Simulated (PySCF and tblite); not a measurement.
Values are calculated unless marked as measured or tabulated.
C5H7F3O2, numbered as in [F:1][C:2]([F:3])([F:4])[CH:5]1[CH2:6][O:7][CH2:8][O:9][CH2:10]1.

Conformers came from 90 starts (ETKDG and KDG, MMFF94s, GFN2-xTB); geometries are PBE0-D3(BJ)/def2-SVP. Energies: PBE0-D3(BJ)/def2-SVPD, with GFN2-xTB thermal terms (modes under about 100 cm⁻¹ blended into free rotors). Symmetry numbers and mirror images are counted. Conformers within 4 kcal/mol (GFN2-xTB free energy) were kept, 5 at most. GIAO shieldings: PBE0/pcSseg-1. Shifts are against TMS (¹H), TMS (¹³C), CFCl3 (¹⁹F) at the same level; of two unlike H on one atom, a is the less shielded. Programs: PySCF with density fitting and tblite.

Problem. Predict the averaged NMR shifts at 298.15 K.

Solution. ¹H: 4.89 (H8a, 1H), 4.36 (H8b, 1H), 4.09 (H6a/H10a, 2H), 3.45 (H6b/H10b, 2H), 2.21 (H5, 1H) ppm. ¹³C: 130.3 (C2), 94.8 (C8), 65.6 (C6/C10), 39.8 (C5) ppm. ¹⁹F: -87.0 (F1/F3/F4) ppm.

Problem. How do the conformers differ?

Solution. The 6-ring runs over atoms 5–6–7–8–9–10. Of a mirror pair one member is shown.
```tsv
conformer	shape	weight %
1	6-ring chair (all substituents equatorial)	92.1
2	6-ring chair (C2 axial)	7.7
3	6-ring twist-boat (ring torsions -69, 34, 35, -67, 28, 34°)	0.2
```

| signal | 1 | 2 | 3 | average |
| --- | --- | --- | --- | --- |
| H5 | 2.31 | 1.09 | 2.31 | 2.21 |
| H6a/H10a | 4.14 | 3.56 | 3.70 | 4.09 |
| H6b/H10b | 3.38 | 4.32 | 3.76 | 3.45 |
| H8a | 4.93 | 4.44 | 4.90 | 4.89 |
| H8b | 4.30 | 5.02 | 5.01 | 4.36 |
| C2 | 130.1 | 131.7 | 132.0 | 130.3 |
| C5 | 39.8 | 40.2 | 44.3 | 39.8 |
| C6/C10 | 65.7 | 65.0 | 59.0 | 65.6 |
| C8 | 94.8 | 94.8 | 94.3 | 94.8 |
| F1/F3/F4 | -87.4 | -82.1 | -86.5 | -87.0 |

Problem. Which signal moves most, for its nucleus, between 200 and 400 K through the change of populations alone?

Solution. H5: 2.28 ppm at 200 K, 2.25 ppm at 250 K, 2.21 ppm at 298.15 K, 2.18 ppm at 350 K, 2.16 ppm at 400 K.

Unscaled ¹⁹F shifts at such levels can be off by tens of ppm; differences between conformers or isomers are more reliable. Shifts are unscaled: against experiment ¹³C can be off by 15 ppm or more and ¹H by 0.8 ppm.

Time and hardware: the run behind this (17 atoms in its input) took 5.9 min on one thread of Arm Neoverse V2. The host was shared with other jobs, which can slow a run.
